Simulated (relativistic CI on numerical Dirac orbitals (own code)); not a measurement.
**Calculated levels, Db85+**

Computed by Dirac-Coulomb-Breit CI, orbitals from a KLI potential per configuration, QED by a radiative potential, unscaled Slater integrals (own radial code, finite nucleus).

Configuration list (outside the closed core [Ne]): 3s2 3p6 3d2, 3s2 3p5 3d3, 3s 3p6 3d3, 3s2 3p6 3d 4s, 3s2 3p6 3d 4p, 3s2 3p6 3d 4d, 3s2 3p5 3d2 4s, 3s2 3p6 3d 4f, 3s2 3p5 3d2 4p, 3s2 3p6 4s2, 3s2 3p5 3d2 4d, 3p6 3d4, 3p5 3d5, 3p5 3d4 4s. Double excitations out of closed p, d and f shells are left out; levels of such configurations are missing from the list, as are those of other unlisted configurations, and high levels can miss mixing partners. These lack a partner that the ground configuration has and come out too high: 3s2 3p5 3d2 4p, 3s2 3p5 3d2 4d.

The lowest level is 3s2 3p6 3d2 3F_2, with 69 % of that term; Hund's rules for 3s2 3p6 3d2 give 3F with J = 2, in agreement.

```
No.  Configuration  Term  J  E (10³ cm⁻¹)    %  Next component (%)  Landé g
  1    3s2 3p6 3d2    3F  2           0.0   69               27 1D    0.762
  2    3s2 3p6 3d2    3P  0         327.9   63               37 1S         
  3    3s2 3p6 3d2    3F  3        3056.6  100                        1.056
  4    3s2 3p6 3d2    3P  2        3189.8   50               26 1D    1.144
  5    3s2 3p6 3d2    1G  4        3226.4   77               23 3F    1.029
  6    3s2 3p6 3d2    3P  1        3269.3  100                        1.476
  7    3s2 3p5 3d3   3D°  2        3541.8   28              16 3F°    1.051
  8    3s2 3p5 3d3   3P°  1        3640.3   25              23 3D°    1.025
  9    3s2 3p5 3d3   3F°  3        3661.0   26              19 3G°    1.037
 10    3s2 3p5 3d3   3P°  0        3667.8   52              39 5D°         
 11    3s2 3p6 3d2    3F  4        6211.3   77               23 1G    1.167
 12    3s2 3p6 3d2    1D  2        6335.8   48               46 3P    1.179
 13    3s2 3p5 3d3   5F°  3        6470.0   37              23 3D°    1.230
 14    3s2 3p5 3d3   5G°  4        6535.7   33              23 3F°    1.160
 15    3s2 3p5 3d3   3P°  2        6563.5   22              21 5S°    1.346
 16    3s2 3p5 3d3   3H°  6        6605.3   41              27 3I°    1.078
 17    3s2 3p5 3d3   5D°  2        6619.9   39              23 3F°    1.207
 18    3s2 3p5 3d3   3G°  5        6624.1   34              33 3H°    1.109
 19    3s2 3p5 3d3   5D°  1        6628.8   39              34 3D°    0.982
 20    3s2 3p6 3d2    1S  0        6648.3   63               37 3P         
 21    3s2 3p5 3d3   3G°  3        6652.4   42              18 3D°    1.037
 22    3s2 3p5 3d3   3F°  4        6653.3   26              26 3H°    1.024
 23    3s2 3p5 3d3   5D°  0        6658.7   42              39 3P°         
 24    3s2 3p5 3d3   3G°  4        6730.4   37              24 3F°    1.071
 25    3s2 3p5 3d3   3D°  2        6765.3   34              24 5D°    1.191
 26    3s2 3p5 3d3   3S°  1        6782.1   31              25 3P°    1.616
 27    3s2 3p5 3d3   3G°  3        6791.6   27              25 3F°    1.097
 28    3s2 3p5 3d3   1H°  5        6820.2   33              30 3G°    1.042
 29    3s2 3p5 3d3   3F°  4        7014.7   48              18 5D°    1.187
 30    3s2 3p5 3d3   3P°  2        7070.8   26              23 3D°    1.133
 31    3s2 3p5 3d3   3G°  3        7161.1   50              29 1F°    0.901
 32    3s2 3p5 3d3   3D°  1        7165.5   47              16 1P°    0.694
 33    3s2 3p5 3d3   3F°  2        7193.5   46              23 1D°    0.868
 34    3s2 3p5 3d3   3D°  3        7215.4   42              18 1F°    1.165
 35    3s2 3p5 3d3   3D°  1        7531.8   34              33 1P°    1.003
 36    3s2 3p5 3d3   5F°  4        9540.4   35              23 5D°    1.231
 37    3s2 3p5 3d3   5G°  5        9587.2   51              18 5F°    1.199
 38    3s2 3p5 3d3   5G°  6        9624.5   47              22 3I°    1.158
 39    3s2 3p5 3d3   3D°  2        9639.3   31              30 3F°    1.150
 40    3s2 3p5 3d3   3I°  7        9694.5  100                        1.115
 41    3s2 3p5 3d3   3G°  5        9733.2   37              30 3H°    1.136
 42    3s2 3p5 3d3   3G°  3        9743.6   24              22 1F°    1.134
 43    3s2 3p5 3d3   3F°  4        9746.1   29              27 5D°    1.193
 44    3s2 3p5 3d3   3P°  1        9758.8   60              21 5D°    1.478
 45    3s2 3p5 3d3   3D°  2        9766.7   32              16 5P°    1.372
```

Energies count from the lowest computed level; ° marks odd parity.

The mean weight of the leading LS term, summed over parents, in these 45 levels is 45 %, and that of the leading jj configuration (from the same eigenvectors) 100 %, so jj coupling describes them better and the LS labels are nominal.

At this charge energies of transitions that change n are usually good to better than 1 %, and those within a shell (Δn = 0) to a few per cent.

LS names give the leading component of a level, which can be under half, so a name can repeat, a term be missing and a line seem to break the LS rules.

Time and hardware: the run behind this took 1.2 s of wall time on one thread of Arm Neoverse V1. The host was shared with other jobs.
